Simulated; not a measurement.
Values are calculated unless marked as measured or tabulated.
Ni I, configuration [Ar] 3d8 4s2. Code: a radial shooting solver on a logarithmic mesh with Libxc functionals. Model: scalar-relativistic Kohn-Sham, exchange-only r2SCAN, spin-polarised, spherical densities, finite nucleus; open shells are filled with parallel spins first; meta-GGA in the generalised Kohn-Sham scheme; Fermi nuclear charge, rms radius 3.7757 fm.

Local quantities along the radius. ELF = 1/(1 + alpha^2) is the electron localisation function; alpha = (tau - tau_W)/tau_unif compares the Pauli kinetic energy density with that of the uniform gas (summed over spins). tau is taken from the large components.

| r (bohr) | ELF | alpha |
|---|---|---|
| 0.002738 | 1.000 | 0.01723 |
| 0.003623 | 1.000 | 0.01801 |
| 0.004833 | 1.000 | 0.01943 |
| 0.006394 | 1.000 | 0.02167 |
| 0.008528 | 0.999 | 0.02537 |
| 0.01128 | 0.999 | 0.03129 |
| 0.01493 | 0.998 | 0.04146 |
| 0.01991 | 0.996 | 0.06102 |
| 0.02635 | 0.990 | 0.1002 |
| 0.03514 | 0.964 | 0.1938 |
| 0.0465 | 0.847 | 0.4247 |
| 0.06152 | 0.518 | 0.9638 |
| 0.08205 | 0.285 | 1.586 |
| 0.1086 | 0.399 | 1.227 |
| 0.1448 | 0.704 | 0.6479 |
| 0.1916 | 0.818 | 0.4720 |
| 0.2535 | 0.679 | 0.6875 |
| 0.3381 | 0.229 | 1.837 |
| 0.4474 | 0.306 | 1.507 |
| 0.5967 | 0.710 | 0.6388 |
| 0.7895 | 0.768 | 0.5503 |
| 1.045 | 0.606 | 0.8065 |
| 1.393 | 0.285 | 1.582 |
| 1.843 | 0.179 | 2.144 |
| 2.459 | 0.338 | 1.400 |
| 3.253 | 0.632 | 0.7625 |
| 4.304 | 0.772 | 0.5435 |
| 5.741 | 0.750 | 0.5767 |
| 7.596 | 0.482 | 1.036 |
| 10.13 | 0.063 | 3.842 |

On this mesh the ELF has minima near r = 0.082, 0.39, 1.8 bohr, which separate the shells, and maxima near 0.19 (0.82), 0.68 (0.77), 5.0 (0.78).

Run time: the calculation behind this took 0.2 s of wall time on one thread (processor not recorded).
